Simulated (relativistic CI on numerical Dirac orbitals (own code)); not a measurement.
Slater and spin-orbit integrals, Fr¹⁷⁺

Method of calculation: Dirac-Coulomb-Breit CI, KLI orbitals optimised for each configuration, model QED (radiative potential, 1s self-energy scaled to tabulated hydrogen-like ionisation energies), unscaled Slater integrals (own radial code, finite nucleus).

Slater integrals F^k, G^k are unscaled and averaged over j, outside the closed core [Kr] 4d10 4f14; ζ comes from projecting the Hamiltonian with its Breit term on Σ l·s of the shell.

- 5s²5p⁶5d²: F^2(5d,5d) = 118410, F^4(5d,5d) = 81631, ζ(5d) = 21759 cm⁻¹; <r>(5d) = 0.8916, <r^2>(5d) = 0.8917 (bohr units).
- 5s²5p⁶5d5f: ζ(5d) = 21958, F^2(5d,5f) = 103880, F^4(5d,5f) = 70017, G^1(5d,5f) = 127250, G^3(5d,5f) = 80847, G^5(5d,5f) = 58717, ζ(5f) = 2620.4 cm⁻¹; <r>(5d) = 0.8908, <r^2>(5d) = 0.8906, <r>(5f) = 1.051, <r^2>(5f) = 1.251 (bohr units).
- 5s²5p⁵5d³: ζ(5p) = 221580, F^2(5d,5d) = 118550, F^4(5d,5d) = 81725, F^2(5p,5d) = 123390, G^1(5p,5d) = 152830, G^3(5p,5d) = 97415, ζ(5d) = 21933 cm⁻¹; <r>(5p) = 0.7894, <r^2>(5p) = 0.6968, <r>(5d) = 0.8902, <r^2>(5d) = 0.8891 (bohr units).

Question: Give the Racah parameters of the d shell in 5s²5p⁶5d².

Answer: B = F²/49 − 5F⁴/441 = 1491 cm⁻¹ and C = 35F⁴/441 = 6479 cm⁻¹.

In this model ζ of a weakly bound d, f or g electron outside closed shells comes out too small, for d by up to a factor of two or three and at times with the wrong sign; that of an outer p electron is too small as well.

Averages of the first 10 configurations, taken without configuration mixing, which lowers the lowest level and can move excited configurations by several eV; other configurations of the list can lie among them:

| Configuration | Parity | States | Average energy above the lowest level (eV) |
| --- | --- | --- | --- |
| 5s²5p⁶5d² | even | 45 | 11.1 |
| 5s²5p⁶5d5f | odd | 140 | 115.1 |
| 5s²5p⁵5d³ | odd | 720 | 114.6 |
| 5s²5p⁶5d6s | even | 20 | 94.1 |
| 5s²5p⁶5f² | even | 91 | 220.5 |
| 5s²5p⁶5d5g | even | 180 | 194.6 |
| 5s5p⁶5d³ | even | 240 | 202.8 |
| 5s²5p⁶5d6p | odd | 60 | 126.9 |
| 5s²5p⁶6s² | even | 1 | 180.0 |
| 5s²5p⁵5d²5f | even | 3780 | 217.7 |

Run time: the run behind this needed 1.9 s of wall time on one thread of Intel Xeon Platinum 8375C (Ice Lake). The host was shared with other jobs, which can slow a run.
